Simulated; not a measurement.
Problem. All-electron atom: Pu63+ in [Ar] 3d10 4s2 4p1. All-electron calculation, non-relativistic Kohn-Sham, LB94 model potential, spin-polarised, spherical densities, point nucleus; open shells are filled with parallel spins first (spin-orbit coupling, left out, can overturn this in heavy ions); relativity is left out, which matters for an element this heavy. Program: a radial shooting solver on a logarithmic mesh with Libxc functionals. Some entries of the table are withheld. Estimate them.

orbital  occ.  eigenvalue (eV)  <1/r> (bohr^-1)
1s up       1        -109176.4            93.48
1s down     1        -109176.4            93.49
2s up       1        -22178.47            22.25
2s down     1        -22177.76            22.24
2p up       3        -21621.59            22.30
2p down     3        -21620.28            22.30
3s down     1        -8273.609            8.972
3s up       1        -8273.368            8.976
3p up       3        -8008.736            8.942
3p down     3        -8008.625            8.938
3d up       5        -7525.732              (1)
3d down     5        -7525.416              (2)
4s up       1        -4259.520            4.692
4s down     1        -4256.870            4.702
4p up       1        -4140.919            4.657
4p down     0        -4138.756            4.668

Solution. 
(1) 3d up <1/r> (bohr^-1): 8.874
(2) 3d down <1/r> (bohr^-1): 8.873

The calculation behind this needed 0.25 s of wall time on one thread (processor not recorded).
